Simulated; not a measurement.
Geometry optimisation of La(NMe2)3 (C6H18LaN3).

```yaml
crystal:
  periodic: [false, false, false]
  atoms:
    - {symbol: La, position_ang: [0.058420, 0.056410, 0.137430]}
    - {symbol: N, position_ang: [2.338130, 0.138750, 0.320450]}
    - {symbol: C, position_ang: [3.042110, -1.130500, 0.229350]}
    - {symbol: C, position_ang: [3.073590, 1.130450, -0.444100]}
    - {symbol: H, position_ang: [3.126620, -1.494530, -0.815350]}
    - {symbol: H, position_ang: [2.548620, -1.893980, 0.838890]}
    - {symbol: H, position_ang: [4.071440, -1.010030, 0.606460]}
    - {symbol: H, position_ang: [2.614020, 2.118510, -0.350490]}
    - {symbol: H, position_ang: [4.105000, 1.203170, -0.061170]}
    - {symbol: H, position_ang: [3.150580, 0.870750, -1.519340]}
    - {symbol: N, position_ang: [-1.186090, 1.908330, -0.342070]}
    - {symbol: C, position_ang: [-0.634200, 3.216930, -0.035660]}
    - {symbol: C, position_ang: [-2.584620, 1.896130, 0.055700]}
    - {symbol: H, position_ang: [-1.221810, 3.996680, -0.548730]}
    - {symbol: H, position_ang: [0.399990, 3.298310, -0.381300]}
    - {symbol: H, position_ang: [-0.669680, 3.450980, 1.047260]}
    - {symbol: H, position_ang: [-3.064180, 0.952250, -0.221440]}
    - {symbol: H, position_ang: [-2.718160, 2.064550, 1.144050]}
    - {symbol: H, position_ang: [-3.122830, 2.710100, -0.458840]}
    - {symbol: N, position_ang: [-0.923070, -1.983910, 0.458740]}
    - {symbol: C, position_ang: [-0.517030, -3.082070, -0.400950]}
    - {symbol: C, position_ang: [-2.366250, -2.035200, 0.617920]}
    - {symbol: H, position_ang: [-0.828820, -4.039600, 0.048170]}
    - {symbol: H, position_ang: [0.570410, -3.107990, -0.520910]}
    - {symbol: H, position_ang: [-0.986670, -3.034170, -1.404290]}
    - {symbol: H, position_ang: [-2.711260, -1.265950, 1.316010]}
    - {symbol: H, position_ang: [-2.904750, -1.918900, -0.344810]}
    - {symbol: H, position_ang: [-2.659510, -3.015460, 1.029030]}
basis:
  gaussian: {orbitals: def2-SVP}
hamiltonian: {xc: pbe, dispersion: d4}
scf: {lower_state_search: "off"}
output: {orbitals: {seedname: orbitals}}
relax: {f_tol: 0.03, max_steps: 70}
```

```sh
$ dft run in.yaml --threads 2 --pin off --events-out ev --progress --plain --max-ram 22528MiB --backend cuda --devices 0, --max-vram 18GiB
```

It prints (some lines left out):

```
Functional definition: PBE
  name "PBE"
  cite "Perdew, Burke & Ernzerhof, Phys. Rev. Lett. 77, 3865 (1996) doi:10.1103/PhysRevLett.77.3865"
  parent pbe
  parameter kappa = 0.804
  parameter beta = 0.06672455060314922
  exchange = pbe_x(kappa = kappa, mu = beta*pi^2/3)
  correlation = pbe_c(beta = beta)
these checks for a lower state are left out or cut short: stability, starts, cluster_reference, orbital_swaps, neighbouring_geometries, increment
mean field -11823.42796998 eV, -434.5029636894 hartree, gradient 5.6e-6 eV, S^2 0.000000; 0 other end points of the search recorded, 0 dependent functions left out
the calculation of the forces begins
relax step   1: F+E_penalty+E_count = -11824.12354094 eV  Δ(F+E_penalty+E_count) = +0.000e0 eV  max|allowed force component| = 8.482e-1 eV/Å  Δτ_max = 0.0000 Å  (23 SCF iters, accepted)
these checks for a lower state are left out or cut short: stability, starts, cluster_reference, orbital_swaps, neighbouring_geometries, increment
mean field -11823.85969981 eV, -434.5188294682 hartree, gradient 1.6e-6 eV, S^2 0.000000; 0 other end points of the search recorded, 0 dependent functions left out
the calculation of the forces begins
relax step   2: F+E_penalty+E_count = -11824.53215925 eV  Δ(F+E_penalty+E_count) = -4.086e-1 eV  max|allowed force component| = 5.065e-1 eV/Å  Δτ_max = 0.1940 Å  (26 SCF iters, accepted)
these checks for a lower state are left out or cut short: stability, starts, cluster_reference, orbital_swaps, neighbouring_geometries, increment
mean field -11824.04633564 eV, -434.5256882081 hartree, gradient 3.0e-6 eV, S^2 0.000000; 0 other end points of the search recorded, 0 dependent functions left out
the calculation of the forces begins
relax step   3: F+E_penalty+E_count = -11824.71246600 eV  Δ(F+E_penalty+E_count) = -1.803e-1 eV  max|allowed force component| = 5.198e-1 eV/Å  Δτ_max = 0.1957 Å  (25 SCF iters, accepted)
these checks for a lower state are left out or cut short: stability, starts, cluster_reference, orbital_swaps, neighbouring_geometries, increment
mean field -11824.14420634 eV, -434.5292848903 hartree, gradient 1.6e-6 eV, S^2 0.000000; 0 other end points of the search recorded, 0 dependent functions left out
the calculation of the forces begins
relax step   4: F+E_penalty+E_count = -11824.81786847 eV  Δ(F+E_penalty+E_count) = -1.054e-1 eV  max|allowed force component| = 2.988e-1 eV/Å  Δτ_max = 0.1633 Å  (28 SCF iters, accepted)
these checks for a lower state are left out or cut short: stability, starts, cluster_reference, orbital_swaps, neighbouring_geometries, increment
mean field -11824.22331629 eV, -434.5321921272 hartree, gradient 2.7e-6 eV, S^2 0.000000; 0 other end points of the search recorded, 0 dependent functions left out
the calculation of the forces begins
relax step   5: F+E_penalty+E_count = -11824.90306180 eV  Δ(F+E_penalty+E_count) = -8.519e-2 eV  max|allowed force component| = 2.468e-1 eV/Å  Δτ_max = 0.2000 Å  (23 SCF iters, accepted)
these checks for a lower state are left out or cut short: stability, starts, cluster_reference, orbital_swaps, neighbouring_geometries, increment
mean field -11824.25902396 eV, -434.5335043599 hartree, gradient 2.3e-6 eV, S^2 0.000000; 0 other end points of the search recorded, 0 dependent functions left out
the calculation of the forces begins
relax step   6: F+E_penalty+E_count = -11824.94066491 eV  Δ(F+E_penalty+E_count) = -3.760e-2 eV  max|allowed force component| = 4.853e-2 eV/Å  Δτ_max = 0.1999 Å  (20 SCF iters, accepted)
these checks for a lower state are left out or cut short: stability, starts, cluster_reference, orbital_swaps, neighbouring_geometries, increment
mean field -11824.26217330 eV, -434.5336200961 hartree, gradient 1.8e-6 eV, S^2 0.000000; 0 other end points of the search recorded, 0 dependent functions left out
the calculation of the forces begins
relax step   7: F+E_penalty+E_count = -11824.94658666 eV  Δ(F+E_penalty+E_count) = -5.922e-3 eV  max|allowed force component| = 6.407e-2 eV/Å  Δτ_max = 0.0997 Å  (21 SCF iters, accepted)
these checks for a lower state are left out or cut short: stability, starts, cluster_reference, orbital_swaps, neighbouring_geometries, increment
mean field -11824.26550265 eV, -434.5337424474 hartree, gradient 2.0e-6 eV, S^2 0.000000; 0 other end points of the search recorded, 0 dependent functions left out
the calculation of the forces begins
relax step   8: F+E_penalty+E_count = -11824.94967339 eV  Δ(F+E_penalty+E_count) = -3.087e-3 eV  max|allowed force component| = 1.506e-1 eV/Å  Δτ_max = 0.1360 Å  (20 SCF iters, accepted)
these checks for a lower state are left out or cut short: stability, starts, cluster_reference, orbital_swaps, neighbouring_geometries, increment
mean field -11824.26886951 eV, -434.5338661771 hartree, gradient 1.5e-6 eV, S^2 0.000000; 0 other end points of the search recorded, 0 dependent functions left out
the calculation of the forces begins
relax step   9: F+E_penalty+E_count = -11824.95337268 eV  Δ(F+E_penalty+E_count) = -3.699e-3 eV  max|allowed force component| = 4.782e-2 eV/Å  Δτ_max = 0.0322 Å  (22 SCF iters, accepted)
these checks for a lower state are left out or cut short: stability, starts, cluster_reference, orbital_swaps, neighbouring_geometries, increment
mean field -11824.26941003 eV, -434.5338860409 hartree, gradient 1.5e-6 eV, S^2 0.000000; 0 other end points of the search recorded, 0 dependent functions left out
the calculation of the forces begins
relax step  10: F+E_penalty+E_count = -11824.95443587 eV  Δ(F+E_penalty+E_count) = -1.063e-3 eV  max|allowed force component| = 6.404e-3 eV/Å  Δτ_max = 0.0275 Å  (21 SCF iters, accepted)
these checks for a lower state are left out or cut short: stability, starts, cluster_reference, orbital_swaps, neighbouring_geometries, increment
mean field -11824.26955902 eV, -434.5338915164 hartree, gradient 1.4e-6 eV, S^2 0.000000; 0 other end points of the search recorded, 0 dependent functions left out
the calculation of the forces begins
relax step  11: F+E_penalty+E_count = -11824.95543465 eV  Δ(F+E_penalty+E_count) = -9.988e-4 eV  max|allowed force component| = 2.063e-2 eV/Å  Δτ_max = 0.0652 Å  (21 SCF iters, accepted)
these checks for a lower state are left out or cut short: stability, starts, cluster_reference, orbital_swaps, neighbouring_geometries, increment
mean field -11824.26964460 eV, -434.5338946613 hartree, gradient 1.5e-6 eV, S^2 0.000000; 0 other end points of the search recorded, 0 dependent functions left out
the calculation of the forces begins
relax step  12: F+E_penalty+E_count = -11824.95593135 eV  Δ(F+E_penalty+E_count) = -4.967e-4 eV  max|allowed force component| = 2.442e-2 eV/Å  Δτ_max = 0.0551 Å  (20 SCF iters, accepted)
these checks for a lower state are left out or cut short: stability, starts, cluster_reference, orbital_swaps, neighbouring_geometries, increment
mean field -11824.26985481 eV, -434.5339023862 hartree, gradient 1.5e-6 eV, S^2 0.000000; 0 other end points of the search recorded, 0 dependent functions left out
the calculation of the forces begins
relax step  13: F+E_penalty+E_count = -11824.95622712 eV  Δ(F+E_penalty+E_count) = -2.958e-4 eV  max|allowed force component| = 1.677e-2 eV/Å  Δτ_max = 0.0420 Å  (20 SCF iters, accepted)
Total energy: -11824.95630811 eV, -434.5591290796 hartree
Atom 0 at     0.078625    -0.005776     0.765494 Å, force    -0.003300    -0.005107     0.002104 eV/Å
Atom 1 at     2.259709     0.129474    -0.031434 Å, force     0.016608    -0.005570    -0.007439 eV/Å
Atom 2 at     3.002565    -1.107040    -0.126331 Å, force     0.000567     0.009179    -0.000945 eV/Å
Atom 3 at     3.025499     1.254821    -0.514291 Å, force    -0.002698     0.001599    -0.002953 eV/Å
Atom 4 at     3.298016    -1.370234    -1.176186 Å, force    -0.003757    -0.000480     0.008840 eV/Å
Atom 5 at     2.401742    -1.968273     0.254250 Å, force    -0.001513     0.000765    -0.003331 eV/Å
Atom 6 at     3.953675    -1.098235     0.469639 Å, force    -0.006451    -0.000259    -0.002302 eV/Å
Atom 7 at     2.439013     2.197590    -0.445132 Å, force     0.003669    -0.005390    -0.000207 eV/Å
Atom 8 at     3.974950     1.416501     0.061582 Å, force    -0.003235     0.002870    -0.003683 eV/Å
Atom 9 at     3.332726     1.145196    -1.587455 Å, force    -0.001839    -0.000789     0.009862 eV/Å
Atom 10 at    -1.214163     1.882074     0.348702 Å, force    -0.012306     0.006162    -0.008571 eV/Å
Atom 11 at    -0.517882     3.145696     0.259306 Å, force     0.002532    -0.002792    -0.002754 eV/Å
Atom 12 at    -2.630340     2.026897     0.101742 Å, force     0.016770     0.001735     0.001071 eV/Å
Atom 13 at    -0.600378     3.629875    -0.749417 Å, force    -0.002763    -0.000018     0.011135 eV/Å
Atom 14 at     0.575039     3.018414     0.454080 Å, force    -0.014626    -0.004512    -0.000983 eV/Å
Atom 15 at    -0.883389     3.905720     0.999827 Å, force     0.000050    -0.000737    -0.005859 eV/Å
Atom 16 at    -3.150875     1.045726     0.165390 Å, force     0.009570     0.004457    -0.000306 eV/Å
Atom 17 at    -3.133046     2.711784     0.834693 Å, force    -0.003099    -0.000887    -0.005944 eV/Å
Atom 18 at    -2.855890     2.444925    -0.914338 Å, force     0.004210     0.000289     0.011095 eV/Å
Atom 19 at    -0.987867    -2.015506     0.280867 Å, force     0.000157    -0.001341     0.000912 eV/Å
Atom 20 at    -0.461468    -3.271021    -0.201041 Å, force     0.001687    -0.002088    -0.002846 eV/Å
Atom 21 at    -2.426596    -2.048799     0.413837 Å, force     0.003280    -0.002207     0.000244 eV/Å
Atom 22 at    -0.685707    -4.131841     0.483008 Å, force    -0.000494     0.003508    -0.001462 eV/Å
Atom 23 at     0.644366    -3.225081    -0.312793 Å, force    -0.004661     0.000686     0.001073 eV/Å
Atom 24 at    -0.874064    -3.560166    -1.202879 Å, force     0.000471    -0.001039     0.002783 eV/Å
Atom 25 at    -2.819110    -1.071189     0.784765 Å, force     0.000192     0.000206     0.000207 eV/Å
Atom 26 at    -2.958413    -2.253216    -0.552344 Å, force    -0.000990     0.000086     0.001573 eV/Å
Atom 27 at    -2.786735    -2.828309     1.136471 Å, force     0.001972     0.001677    -0.001316 eV/Å
Dipole moment:     0.051629    -0.002930     0.495783 e Å
Checks for a lower state left out: stability, starts, cluster_reference, orbital_swaps, neighbouring_geometries, increment
```

Hardware: 2 threads of AMD EPYC 7R13 on a shared host and a share (18 GiB) of an NVIDIA H100 80GB HBM3. Wall time 30 s, peak host memory 0.93 GiB.

In the def2 sets La takes a core potential; there is no spin–orbit coupling. The relaxation made no stability test and no search for a lower SCF solution.
